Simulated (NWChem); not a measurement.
```json
[
 {"": "A", "SMILES": "C[S][Al]([OH])[Cl]", "formula": "CH4AlClOS", "geometry optimised at": "PBE0/def2-SVP"},
 {"": "B", "SMILES": "C#C[SiH2]F", "formula": "C2H3FSi", "geometry optimised at": "PBE0/def2-SVP"},
 {"": "C", "SMILES": "CNBO", "formula": "CH6BNO", "geometry optimised at": "PBE0/def2-SVP"},
 {"": "D", "SMILES": "[GeH3][Zn][NH2]", "formula": "ZnGeNH5", "geometry optimised at": "PBE0/def2-SVP"}
]
```

Rank by dipole moment, lowest first, as NWChem gives it at Hartree-Fock/pcseg-1. Flexible species stand in one conformer each, which need not be the lowest.

D (1.42 D), B (2.23 D), A (2.63 D), C (3.08 D)
